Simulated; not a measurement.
Ideal-gas functions of CH5AlOSi (`[AlH2][CH]1O[SiH2]1`) at 400 K and 1 bar, from a frequency run at PBE0-D4/def2-TZVP.

Molar mass 88.12 g/mol, point group C1 (symmetry number 1), electronic degeneracy 1, moments of inertia 44.637, 192.938, 208.58 u Å². Harmonic wavenumbers (cm⁻¹, unscaled): 113, 156, 200, 465, 479, 579, 615, 641, 692, 747, 763, 809, 907, 960, 1052, 1223, 1919, 1935, 2255, 2273, 3084.

Use S(trans) = R[1.5 ln M + 2.5 ln T − 1.1517]; rotational temperatures θ = 24.2544 K / I; S(rot) = R[ln(√π/σ · √(T³/θAθBθC)) + 1.5]; for each mode x = 1.438777 ν̃/T, S = R[x/(eˣ − 1) − ln(1 − e⁻ˣ)] and H = RT x/(eˣ − 1); 1 cm⁻¹ = 0.0119627 kJ/mol; R = 8.31446 J/(mol·K).

Q: By hand: the entropy, in J/(mol·K).

A: Translation 170.8. Rotation: θ = 0.5434, 0.1257, 0.1163 K, giving 112.1. Vibration, mode by mode: 15.86, 13.23, 11.23, 4.94, 4.75, 3.57, 3.22, 3.00, 2.59, 2.22, 2.12, 1.86, 1.40, 1.21, 0.92, 0.56, 0.07, 0.06, 0.02, 0.02, 0.00, in all 72.9. Electronic 0.0. Sum 355.8 J/(mol·K).

Q: By hand: H − E and G − E in kJ/mol, counted from the electronic energy.

A: Zero-point energy ½ × 21867 × 0.0119627 = 130.8; thermal vibration 16.6; translation, rotation and pV give 4 RT = 13.3. H − E = 160.7 kJ/mol, and G − E = 160.7 − 400 × 355.8/1000 = 18.4 kJ/mol.

Vibration gives 20 % of the entropy, 15.9 J/(mol·K) of it from the mode under 150 cm⁻¹: soft modes count most, and the harmonic formula is weakest for them. The sum counts one conformer and one mirror image; others add a mixing term.

Wall-clock times of runs on this molecule (9 atoms): PBE0-D4/def2-TZVP relaxation, 43 s; PBE0-D4/def2-TZVP vibrational analysis, 2.5 min. They ran on 2 threads of Arm Neoverse V1. The hosts were shared, so the times are rough. The program was a development build.
